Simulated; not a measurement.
CH4ClO2Si (`[CH2][Si](O)(O)Cl`) radical, relaxed with UKS PBE0-D4/def2-TZVP from a PBE-D4/def2-SVP geometry. The force threshold is 0.005 eV/Å; the program also tests the step.

Total charge 0; spin multiplicity 2.

Start:

```xyz
9

C     0.184    0.541    1.452
Si   -0.161   -0.060   -0.251
O    -0.999   -1.491   -0.158
O     1.217   -0.338   -1.155
Cl   -1.294    1.401   -1.238
H     1.135    0.311    1.961
H    -0.532    1.150    2.028
H    -1.116   -1.950   -1.009
H     1.565    0.436   -1.630
```

Q: By how much does the energy fall, and how many steps does the optimiser take? (Best estimate.)

A: The calculation gave: 1.76 kcal/mol, in 11 steps, 1 of them rejected.

Q: Which bonds change most? (Estimate.)

A: Computed: Si2–O4 from 1.671 to 1.634 Å; Si2–O3 from 1.661 to 1.625 Å; Si2–Cl5 from 2.096 to 2.066 Å; C1–H7 from 1.102 to 1.084 Å.

Q: Give the relaxed structure. (Best estimate.)

A: Computed: 
```xyz
9

C     0.188    0.535    1.433
Si   -0.155   -0.063   -0.255
O    -0.967   -1.467   -0.166
O     1.192   -0.315   -1.145
Cl   -1.290    1.366   -1.224
H     1.116    0.301    1.944
H    -0.517    1.139    1.993
H    -1.141   -1.935   -0.985
H     1.575    0.440   -1.595
```

Wall-clock time of a run on this molecule (9 atoms): PBE0-D4/def2-TZVP relaxation, 20 s. It ran on one NVIDIA H100 GPU, with 2 threads of AMD EPYC 7R13. The host and GPU were shared, so the time is rough. The program was a development build.
